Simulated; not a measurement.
Isolated molecules relaxed with PBE0-D4/def2-TZVP; ΔE leaves out vibrations. CCSD(T)/CBS is the MP2 limit (def2-TZVPP, def2-QZVPP) plus CCSD(T) − MP2 in def2-TZVPP, frozen cores. Functionals use def2-TZVPP. B3LYP here is the variant with VWN-RPA as its local correlation; programs differ in this. For Br, Ga outer-core shells are correlated without core-valence functions, which leaves a few kJ/mol of doubt a bond. Scalar relativity is left out up to krypton. One conformer a species, not always the lowest.

Reaction (ligand exchange at the Si–C bond): `[SiH3][CH2][GaH][SH]` + `O[SiH](O)Br` → `O[SiH](Br)O[SiH3]` + `[CH3][GaH][SH]`

```
             level  ΔE (kJ/mol)  difference from CCSD(T)/CBS
            PBE-D4        -81.7                         13.4
         r2SCAN-D4        -93.3                          1.8
           PBE0-D4        -86.4                          8.7
          B3LYP-D4        -99.6                         -4.5
           ωB97X-V        -96.2                         -1.1
           ωB97M-V        -95.1                          0.0
            B2PLYP       -101.0                         -5.9
               PBE        -83.0                         12.1
            r2SCAN        -93.5                          1.6
              PBE0        -87.5                          7.6
             B3LYP       -101.8                         -6.7
     HF/def2-TZVPP       -118.5                        -23.4
    MP2/def2-TZVPP        -95.7                         -0.6
SCS-MP2/def2-TZVPP       -101.1                         -6.0
   CCSD/def2-TZVPP        -98.7                         -3.6
CCSD(T)/def2-TZVPP        -95.3                         -0.2
     HF/def2-QZVPP       -120.8                        -25.7
    MP2/def2-QZVPP        -96.4                         -1.3
SCS-MP2/def2-QZVPP       -101.7                         -6.6
      HF/CBS(def2)       -121.1                        -26.0
     MP2/CBS(def2)        -95.5                         -0.4
    CCSD/CBS(def2)        -98.5                         -3.4
       CCSD(T)/CBS        -95.1                            0
```

Largest T1 diagnostic among the species: 0.013.

In def2-TZVPP, CCSD(T) changes the Hartree–Fock value by +23.2 kJ/mol (the triples alone add +3.5 kJ/mol) and MP2 changes it by +22.8 kJ/mol. From PBE to PBE0 (25 % exact exchange), in def2-TZVPP and without D4, ΔE moves by −4.5 kJ/mol.

CCSD(T)/CBS has its own doubt, a few kJ/mol and more with outer-core shells, so smaller differences from it don't rank the levels.

Wall times of runs on species here (7 to 11 atoms): PBE-D4/def2-TZVPP single point (4 runs), 2.6 to 3.4 s each; r2SCAN-D4/def2-TZVPP single point (4 runs), 4.3 to 6 s each; B97M-V/def2-TZVPP single point (3 runs), 7 to 9 s each; wB97M-V/def2-TZVPP single point (4 runs), 10 to 13 s each; PBE0-D4/def2-TZVP relaxation (4 runs), 20 s to 4.5 min each; PBE0-D4/def2-TZVP vibrational analysis (3 runs), 2 to 3 min each. They ran on 2 to 4 threads of AMD EPYC 7B13 or Arm Neoverse V2 (where recorded). Some hosts were shared, so the times are rough. The program was a development build.
